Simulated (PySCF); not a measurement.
# From a computed spectrum to the compound

A species of 5 atoms with charge 2 has these harmonic modes (PBE, small Gaussian bases with core potentials, PySCF 2.14.0):

```
cm⁻¹  km/mol  symmetry
 -14       –        πu
 -14       –        πu
 192     0.0        πg
 192     0.0        πg
 194    21.3       σu+
 210    36.6        πu
 210    36.6        πu
 218     0.0       σg+
2035     0.0       σg+
2059     0.0       σu+
```

(1) Which species is it, and in which structure?

Results:

(1) [Pb(NC)2]2+ (singlet):
```xyz
5

Pb    0.0000    0.0000    0.0000
N     0.0000    0.0000    2.4255
C     0.0000    0.0000    3.6146
N     0.0000    0.0000   -2.4255
C     0.0000    0.0000   -3.6146
```
 Negative wavenumbers this small are taken as noise. The relaxed state isn't the lowest spin state tried at its geometry.
 The answer isn't unique; the calculation gave this one.

Cost: the PySCF run behind this (5 atoms in its input) needed 23 s of wall time on 2 threads of Arm Neoverse V2. The host was shared, so the time is rough.
